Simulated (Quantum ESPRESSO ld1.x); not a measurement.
Coulomb parameter of the 5f shell of the berkelium ion Bk3+ in the model configuration [Rn] 5f6 7p2, as a second difference U = [E(n + 0.5) + E(n - 0.5) - 2 E(n)] / (0.5)^2 with all orbitals relaxed. "Bare": the charge of the atom changes with n. "Screened": the 7p shell takes up the change at fixed total charge, which measures U(5f,5f) + U(7p,7p) - 2 U(5f,7p). Calculated with ld1.x of Quantum ESPRESSO 7.5: scalar-relativistic Kohn-Sham, PBE, spin-unpolarised, spherical densities, point nucleus.

\begin{tabular}{lrr}
case & configuration & E - E(n) (eV) \\ \hline
start & [Rn] 5f6 7p2 & 0.000 \\
bare +0.5 & [Rn] 5f6.5 7p2 & -21.906 \\
bare -0.5 & [Rn] 5f5.5 7p2 & 25.923 \\
screened +0.5 & [Rn] 5f6.5 7p1.5 & -12.540 \\
screened -0.5 & [Rn] 5f5.5 7p2.5 & 14.137 \\
\end{tabular}

U(bare) = 16.069 eV, U(screened by 7p) = 6.390 eV, against the Slater integral F0(5f,5f) = 22.842 eV with frozen orbitals.

Cost: 5 timed runs behind this needed 0.72 to 0.76 s of wall time each (median 0.74 s), on one thread (processor not recorded).
